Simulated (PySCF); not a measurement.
Compound: C₅H₅NO₂S.
SMILES: `N#C[C@@H]1CC=CS1(=O)=O`

Level: CAM-B3LYP/def2-SVPD in PySCF, non-relativistic, on one gas-phase PBE0-D3(BJ)/def2-SVP geometry that isn't relaxed in the solvent. The solvent is an IEF-PCM continuum (van der Waals radii × 1.2), and excitations are vertical TDDFT with non-equilibrium linear response and a frozen core. The model holds no explicit solvent molecules, cavitation or dispersion.

Gas-phase singlets (H = HOMO, L = LUMO):

```
state  E (eV)  λ (nm)      f  leading configuration
   S1   6.243     199  0.007              H-1→L 68%
   S2   6.573     189  0.107                H→L 66%
   S3   7.220     172  0.009            H-4→L+1 28%
   S4   7.330     169  0.005              H-2→L 72%
   S5   7.438     167  0.051            H-1→L+1 28%
```

Question: How does the list change in benzene (ε = 2.271)?

Answer: 
| state | E (eV) | λ (nm) | f | leading configuration | change by rank (eV) |
| --- | --- | --- | --- | --- | --- |
| S1 | 6.396 | 194 | 0.037 | H-1→L 56% | +0.153 |
| S2 | 6.609 | 188 | 0.140 | H→L 54% | +0.036 |
| S3 | 7.261 | 171 | 0.022 | H-4→L+1 27% | +0.041 |
| S4 | 7.415 | 167 | 0.049 | H-1→L+1 32% | +0.085 |
| S5 | 7.499 | 165 | 0.170 | H→L+1 60% | +0.061 |

Question: Give the list for acetone (ε = 20.49), n² = 1.85.

Answer: 
| state | E (eV) | λ (nm) | f | leading configuration | change by rank (eV) |
| --- | --- | --- | --- | --- | --- |
| S1 | 6.511 | 190 | 0.076 | H→L 65% | +0.268 |
| S2 | 6.730 | 184 | 0.075 | H-1→L 61% | +0.157 |
| S3 | 7.279 | 170 | 0.031 | H→L+1 27% | +0.059 |
| S4 | 7.383 | 168 | 0.024 | H→L+1 45% | +0.053 |
| S5 | 7.498 | 165 | 0.207 | H-1→L+1 43% | +0.060 |

Question: The ground-state energy changes by -0.653 eV from gas to acetone. By how much does the total energy of gas-phase S2 change?

Answer: E(S2) = E(S0) + excitation energy, so it changes by -0.653 − 0.062 = -0.715 eV: it is lowered more than the ground state, which is what a red shift means. This is the vertical state, with the slow part of the continuum still set for S0.

Question: How do the frontier levels move from gas to acetone?

Answer: 
```
orbital  gas (eV)  solvent (eV)  change (eV)
 LUMO+2      0.63          1.01        +0.38
 LUMO+1      0.56          0.67        +0.11
   LUMO     -0.55         -0.03        +0.52
   HOMO    -10.13         -9.77        +0.36
 HOMO-1    -10.28        -10.19        +0.09
 HOMO-2    -11.06        -11.14        -0.08
 HOMO-3    -11.45        -11.45         0.00
```

The HOMO–LUMO gap goes from 9.58 to 9.74 eV. Rows go by rank; for HOMO-3, LUMO+1 and LUMO+2 the atom shares or the degeneracy differ between the runs, so the row needn't follow one orbital.

The run took about 2 min of CPU time (one thread, shared machine). This is the whole response run at CAM-B3LYP/def2-SVPD in acetone, SCF included.
